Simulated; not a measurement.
Values are calculated unless marked as measured or tabulated.
Correlation energies from several functionals, in hartree. Species: Ga3+ [Ar] 3d10; Zn2+ [Ar] 3d10; Cu+ [Ar] 3d10; Ne7+ [He] 2s1. Code: a radial shooting solver on a logarithmic mesh with Libxc functionals. Model: non-relativistic Kohn-Sham, PBE, spin-polarised, spherical densities, point nucleus. Every spin shell is full or empty, so the densities are truly spherical. Functionals are evaluated on that one density, not self-consistently.

| functional | Ga3+ | Zn2+ | Cu+ | Ne7+ |
|---|---|---|---|---|
| PW92 | -2.6247 | -2.5728 | -2.5138 | -0.24137 |
| PZ | -2.6205 | -2.5683 | -2.5092 | -0.24069 |
| Chachiyo | -2.5864 | -2.5341 | -2.4748 | -0.23779 |
| PBE | -1.3861 | -1.3592 | -1.3261 | -0.057972 |
| LYP | -1.3899 | -1.3725 | -1.3502 | -0.080885 |
| AM05 | -2.4223 | -2.3719 | -2.3143 | -0.21135 |
| TPSS | -1.3891 | -1.3623 | -1.3293 | -0.056215 |
| revTPSS | -1.4081 | -1.3821 | -1.3502 | -0.058532 |

Cost: 4 timed runs behind this took 0.13 to 0.27 s of wall time each, on one thread of Arm Neoverse N1. The hosts were shared, so the times are rough.
